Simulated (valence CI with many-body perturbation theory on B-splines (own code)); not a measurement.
Ra75+: magnetic and hyperfine properties of the levels

Calculated by configuration interaction combined with many-body perturbation theory (CI+MBPT): three valence electrons over a frozen Dirac-Fock core [Ne], a basis of 11 s, 11 p, 9 d, 7 f, 5 g, 2 h, 1 i functions for each j, with the one-electron correlation potential Σ1, the two-electron term Σ2, the three-electron term Σ3, Breit, model QED; selected CI, second order for the rest (own B-spline code, finite nucleus).

No measured spectrum was set against this ion. As an estimate, large intervals hold to a few tenths of a per cent, small ones and those within an open d or f shell to about a per cent.

A/g_I is the dipole constant over the nuclear g factor μ/I (μ in nuclear magnetons, uniformly magnetised nucleus), B/Q the quadrupole constant per barn. Both hold the static response of the core; the bare values leave it out. Large factors of s and p1/2 electrons are usually good to 5 to 10 %; those of open d and f shells near neutrality can be off by tens of per cent, and small factors of p3/2, d and f electrons come from cancelling terms and can be off by a factor of two or in sign, in half-filled shells by more. B is blank for J = 1/2, where it vanishes, and for nearly pure S terms. Energies count from the lowest level.

Levels are named by their leading jj configuration (3d3/2^4 stands for four electrons in 3d with j = 3/2), which in mixed levels can hold well under half, so a name can repeat and another be missing. Letters in brackets count levels of one name in rising energy.

| Level | E (eV) | g | A/g_I (MHz) | A/g_I bare | B/Q (MHz/b) | B/Q bare |
| --- | --- | --- | --- | --- | --- | --- |
| (3s^2 3p1/2) J=1/2 | 0.0 | 0.637 | 4920000 | 4840000 |  |  |
| (3s 3p1/2^2) J=1/2 | 224.5 | 2.042 | 1.40e+07 | 1.38e+07 |  |  |
| (3s^2 3p3/2) J=3/2 | 844.2 | 1.314 | 408000 | 406000 | 845000 | 836000 |
| (3s 3p1/2 3p3/2) J=3/2 [a] | 1029.0 | 1.602 | 2900000 | 2850000 | 690000 | 682000 |
| (3s 3p1/2 3p3/2) J=5/2 | 1052.4 | 1.319 | 4000000 | 3940000 | 748000 | 740000 |
| (3s 3p1/2 3p3/2) J=3/2 [b] | 1075.1 | 0.967 | 496000 | 495000 | 336000 | 333000 |
| (3s 3p1/2 3p3/2) J=1/2 | 1090.4 | 1.285 | -5610000 | -5500000 |  |  |
| (3s^2 3d3/2) J=3/2 | 1139.6 | 0.833 | 34300 | 43300 | 224000 | 226000 |
| (3s 3p1/2 3d3/2) J=3/2 [a] | 1287.4 | 0.734 | -691000 | -670000 | 298000 | 299000 |
| (3p1/2^2 3p3/2) J=3/2 | 1306.2 | 1.038 | 528000 | 526000 | 539000 | 534000 |
| (3s^2 3d5/2) J=5/2 | 1307.6 | 1.184 | 123000 | 127000 | 171000 | 174000 |
| (3s 3p1/2 3d3/2) J=5/2 | 1314.5 | 1.003 | 3900000 | 3840000 | 101000 | 105000 |
| (3s 3p1/2 3d3/2) J=1/2 | 1349.0 | 0.410 | -5950000 | -5830000 |  |  |
| (3s 3p1/2 3d3/2) J=3/2 [b] | 1361.9 | 1.261 | 3300000 | 3250000 | 207000 | 206000 |
| (3s 3p1/2 3d5/2) J=5/2 [a] | 1497.0 | 1.344 | 1290000 | 1280000 | 161000 | 164000 |
| (3s 3p1/2 3d5/2) J=7/2 | 1516.4 | 1.224 | 2770000 | 2720000 | 85900 | 89700 |
| (3s 3p1/2 3d5/2) J=5/2 [b] | 1528.8 | 1.028 | -38000 | -28900 | 162000 | 164000 |
| (3s 3p1/2 3d5/2) J=3/2 | 1533.2 | 1.111 | -3520000 | -3450000 | 93000 | 94800 |
| (3p1/2^2 3d3/2) J=3/2 | 1562.1 | 0.773 | 224000 | 225000 | 149000 | 153000 |
| (3p1/2^2 3d5/2) J=5/2 | 1765.1 | 1.184 | 74100 | 83800 | 138000 | 141000 |
| (3s 3p3/2^2) J=5/2 | 1886.7 | 1.434 | 3140000 | 3090000 | 104000 | 103000 |
| (3s 3p3/2^2) J=1/2 | 1934.1 | 1.941 | 1.41e+07 | 1.38e+07 |  |  |
| (3s 3p3/2^2) J=3/2 | 1942.9 | 1.183 | -2330000 | -2280000 | -82900 | -82000 |
| (3p1/2 3p3/2^2) J=5/2 | 2126.6 | 1.184 | 2050000 | 2020000 | 49800 | 49500 |
| (3p1/2 3p3/2^2) J=3/2 | 2136.3 | 1.424 | 170000 | 179000 | -19000 | -19100 |
| (3s 3p3/2 3d3/2) J=1/2 [a] | 2155.8 | 1.372 | 9190000 | 9030000 |  |  |
| (3s 3p3/2 3d3/2) J=3/2 [a] | 2159.4 | 1.253 | 937000 | 929000 | 26100 | 23100 |
| (3s 3p3/2 3d3/2) J=1/2 [b] | 2163.1 | 1.432 | 1770000 | 1750000 |  |  |
| (3s 3p3/2 3d3/2) J=7/2 | 2168.0 | 1.200 | 2260000 | 2230000 | 962000 | 956000 |
| (3s 3p3/2 3d3/2) J=5/2 [a] | 2169.1 | 1.167 | 902000 | 895000 | 428000 | 423000 |
| (3s 3p3/2 3d3/2) J=3/2 [b] | 2205.8 | 0.993 | 771000 | 765000 | -424000 | -418000 |
| (3s 3p3/2 3d3/2) J=5/2 [b] | 2219.3 | 0.977 | -322000 | -308000 | 425000 | 425000 |
| (3s 3p3/2 3d3/2) J=1/2 [c] | 2228.4 | 0.613 | 3520000 | 3460000 |  |  |
| (3s 3p3/2 3d5/2) J=9/2 | 2315.6 | 1.314 | 1740000 | 1720000 | 1020000 | 1020000 |
| (3s 3p3/2 3d5/2) J=5/2 [a] | 2343.2 | 1.337 | 2650000 | 2610000 | -456000 | -450000 |
| (3s 3p3/2 3d5/2) J=7/2 [a] | 2352.7 | 1.259 | 1150000 | 1140000 | 459000 | 457000 |
| (3s 3p3/2 3d5/2) J=3/2 [a] | 2358.3 | 1.130 | -1350000 | -1320000 | -483000 | -478000 |
| (3p1/2 3p3/2 3d3/2) J=5/2 [a] | 2371.4 | 0.944 | 1310000 | 1290000 | -60800 | -58700 |
| (3s 3p3/2 3d5/2) J=7/2 [b] | 2378.3 | 1.189 | -313000 | -298000 | 494000 | 493000 |
| (3p1/2 3p3/2 3d3/2) J=3/2 [a] | 2382.1 | 0.882 | 773000 | 766000 | -466000 | -460000 |

Timing: the run behind this needed 92 s of wall time on one thread of Arm Neoverse V1. The host was shared, so the time is rough.
